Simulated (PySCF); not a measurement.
**Effect of structural changes**

Computed, not measured: GIAO B3LYP/pcSseg-1 magnetisability, rotational g tensor and spin-rotation constants, non-relativistic, gas phase (PySCF 2.14.0). Geometry: GFN2-xTB.

Each molecule in one low-energy conformer. The parent is F[SiH2][SiH2]O[SiH3].

Task: How does the isotropic susceptibility change along this series?
- F[SiH2][SiH2]O[SiH3] (base)
- C[SiH2]O[SiH2][SiH2]F (H on Si replaced by CH3)
- C#C[SiH2]O[SiH2][SiH2]F (H on Si replaced by ethynyl)
- FC[SiH2]O[SiH2][SiH2]F (H on Si replaced by CH2F)
- O=C[SiH2]O[SiH2][SiH2]F (H on Si replaced by CHO)
- F[SiH2][SiH2]O[SiH2]C[SiH3] (H on Si replaced by CH2SiH3)
- CC(=O)[SiH2]O[SiH2][SiH2]F (H on Si replaced by COCH3)
- CC[SiH2]O[SiH2][SiH2]F (H on Si replaced by C2H5)

Result: 
| molecule | χ, cgs (10⁻⁶ cm³/mol) | magnetisability anisotropy (10⁻³⁰ J/T²) |
| --- | --- | --- |
| F[SiH2][SiH2]O[SiH3] | -54.2 | 400 |
| C[SiH2]O[SiH2][SiH2]F | -69.0 | 361 |
| C#C[SiH2]O[SiH2][SiH2]F | -71.1 | 324 |
| FC[SiH2]O[SiH2][SiH2]F | -68.9 | 398 |
| O=C[SiH2]O[SiH2][SiH2]F | -55.3 | 266 |
| F[SiH2][SiH2]O[SiH2]C[SiH3] | -85.9 | 345 |
| CC(=O)[SiH2]O[SiH2][SiH2]F | -70.0 | 308 |
| CC[SiH2]O[SiH2][SiH2]F | -79.8 | 421 |

The isotropic susceptibility is lowest for F[SiH2][SiH2]O[SiH2]C[SiH3] and highest for F[SiH2][SiH2]O[SiH3].

Run times: 8 timed runs behind this (inputs of 12 to 18 atoms) took 21 to 66 s of wall time each (median 36 s), on one thread of various Arm Neoverse and Intel Xeon processors. The hosts were shared with other jobs.
